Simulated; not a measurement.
A set of 12 reactions (ligand exchange), with CCSD(T)/CBS values in kJ/mol:

```json
{"reaction": "`CB[SiH](C)F` + H₂S → `C[SiH](F)BS` + CH₄", "ΔE": "-108.9"}
{"reaction": "`F[C](F)(F)[SnH3]` + `NCF` → `FC[NH][SnH3]` + `FC(F)F`", "ΔE": "-40.2"}
{"reaction": "`BNC[TeH]` + PH₃ → `P[TeH]` + `BNC`", "ΔE": "-63.4"}
{"reaction": "`C[O][Ge]([OH])([F])[Cl]` + HCl → `C[O][Ge]([OH])([Cl])[Cl]` + H–F", "ΔE": "-9.8"}
{"reaction": "`CO[SiH2]P` + NH₃ → `CO[SiH2]N` + PH₃", "ΔE": "-44.3"}
{"reaction": "`COB(N)O` + H–F → `COB(O)F` + NH₃", "ΔE": "-46.5"}
{"reaction": "`C[O][Ga]([Br])[O][SiH3]` + HBr → `[SiH3][O][Ga]([Br])[Br]` + CH₃OH", "ΔE": "-69.8"}
{"reaction": "`FC(Cl)C[SiH3]` + `[OH][Al]([SH])[Cl]` → `[SiH3][O][Al]([SH])[Cl]` + `CC(F)Cl`", "ΔE": "-117.9"}
{"reaction": "`F[C](F)(F)[SnH3]` + `O[SiH2][SiH3]` → `[SiH3][SiH2][O][SnH3]` + `FC(F)F`", "ΔE": "-86.0"}
{"reaction": "`CB[NH][AlH][CH3]` + `C#CO` → `C#C[O][AlH][CH3]` + `CBN`", "ΔE": "-82.1"}
{"reaction": "`FC[C]1=[C]([SiH3])[AlH]1` + `OCF` → `FCO[SiH3]` + `FC[C]1=[CH][AlH]1`", "ΔE": "-58.6"}
{"reaction": "`[AlH2][CH]1C=COC1` + `C[SiH](N)Cl` → `C[SiH](Cl)[NH][AlH2]` + `C1=COCC1`", "ΔE": "-110.7"}
```

Isolated molecules relaxed with PBE0-D4/def2-TZVP; ΔE leaves out vibrations. CBS: MP2 limit from def2 TZ/QZ plus the TZ coupled-cluster correction, frozen cores. This one scheme is used for every species. DFT in def2-TZVPP. B3LYP here is the variant with VWN-RPA as its local correlation; programs differ in this. Elements past krypton have def2 core potentials. For Br, Ga, Ge, Sn, Te outer-core shells are correlated without core-valence functions, which leaves a few kJ/mol of doubt a bond. Scalar relativity is left out up to krypton. One conformer a species, not always the lowest.

(1) Give the mean, mean absolute and largest difference (level minus CCSD(T)/CBS, kJ/mol) for: PBE-D4, r2SCAN-D4, PBE0-D4, B3LYP-D4, ωB97X-V, ωB97M-V, B2PLYP, PBE0, MP2/def2-TZVPP, SCS-MP2/def2-TZVPP, CCSD/def2-TZVPP, CCSD(T)/def2-TZVPP, MP2/def2-QZVPP, HF/CBS(def2). (An estimate is asked.)

The largest T1 diagnostic in the set is 0.014, for `[SiH3][SiH2][O][SnH3]` (customary mark 0.02).

CCSD(T)/CBS is a level of theory with its own doubt, and the functionals carry their triple-zeta basis error, so these figures describe this set and don't rank the functionals.

Answers

(1) The program gave:
```
             level   mean  mean absolute  largest
            PBE-D4    6.8            8.9     19.6
         r2SCAN-D4    1.9            5.4     11.7
           PBE0-D4    3.0            6.2     11.9
          B3LYP-D4   -0.3            3.0      7.4
           ωB97X-V    1.2            3.3      7.5
           ωB97M-V    1.4            4.1      9.9
            B2PLYP   -1.9            4.0      7.8
              PBE0    2.4            6.1     11.9
    MP2/def2-TZVPP   -1.2            2.8     -7.8
SCS-MP2/def2-TZVPP   -2.6            4.8     -8.0
   CCSD/def2-TZVPP   -1.2            4.1      7.5
CCSD(T)/def2-TZVPP    0.4            2.2      5.3
    MP2/def2-QZVPP   -1.6            2.7     -6.8
      HF/CBS(def2)  -12.7           18.1    -30.6
```

Wall-clock times of runs on species here (2 to 14 atoms): PBE-D4/def2-TZVPP single point (43 runs), 0.2 to 7 s each on 2 to 4 threads, plus one NVIDIA H100 GPU for 2 of the runs; r2SCAN-D4/def2-TZVPP single point (43 runs), 0.45 to 13 s each on 2 to 4 threads, plus one NVIDIA H100 GPU for 2 of the runs; B97M-V/def2-TZVPP single point (31 runs), 0.45 to 21 s each on 2 to 4 threads, plus one NVIDIA H100 GPU for one of the runs; CCSD(T)/def2-QZVPP single point (11 runs), 0.75 to 87 s each on 2 to 4 threads, plus one NVIDIA H100 GPU for one of the runs; PBE0-D4/def2-TZVP relaxation (43 runs), 0.6 to 77 s each on 2 to 4 threads, plus one NVIDIA H100 GPU for 6 of the runs; PBE0-D4/def2-TZVP vibrational analysis (30 runs), 1.2 s to 4.7 min each on 2 to 4 threads, plus one NVIDIA H100 GPU for 2 of the runs. They ran on various AMD EPYC, Arm Neoverse and Intel Xeon processors (where recorded). Some hosts and some GPUs were shared, and the program was a development build.
